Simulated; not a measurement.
AlH5O (SMILES O.[AlH3]) moved off its minimum; all values from the program, cores frozen in correlated methods.
(charge 0, multiplicity 1)
```xyz
7

Al    -0.6764     0.3253    -0.1050
H     -1.2453     0.6812     1.3653
H     -0.1160     1.5632    -0.9571
H     -1.3302    -0.9115    -0.8953
O      1.0818    -0.5194     0.2574
H      1.8420    -0.0656    -0.1289
H      1.1538    -1.4465    -0.0562
```

```csv
level,largest force (eV/Å),on atom,rms difference from CCSD(T)/cc-pV(T+d)Z (eV/Å),dipole (D)
HF/def2-TZVPP,2.45,O5,0.447,5.18
PBE/def2-TZVPP,0.94,O5,0.174,4.94
r2SCAN/def2-TZVPP,1.14,O5,0.030,5.05
B3LYP/def2-TZVPP,1.24,O5,0.040,5.00
wB97M-V/def2-TZVPP,1.28,O5,0.053,5.04
MP2/cc-pV(T+d)Z,1.16,O5,0.030,5.07
CCSD(T)/cc-pV(T+d)Z,1.18,O5,0.000,5.05
```

The differences count from one level among others, with limits of its own. Forces at CCSD(T)/cc-pV(T+d)Z (eV/Å):

```json
[
 {"atom": "Al1", "Fx": "-0.431", "Fy": "0.293", "Fz": "0.133"},
 {"atom": "H2", "Fx": "0.134", "Fy": "-0.140", "Fz": "-0.279"},
 {"atom": "H3", "Fx": "0.001", "Fy": "-0.085", "Fz": "-0.002"},
 {"atom": "H4", "Fx": "0.069", "Fy": "0.068", "Fz": "0.066"},
 {"atom": "O5", "Fx": "0.552", "Fy": "-0.994", "Fz": "-0.309"},
 {"atom": "H6", "Fx": "-0.142", "Fy": "0.096", "Fz": "0.074"},
 {"atom": "H7", "Fx": "-0.183", "Fy": "0.763", "Fz": "0.317"}
]
```
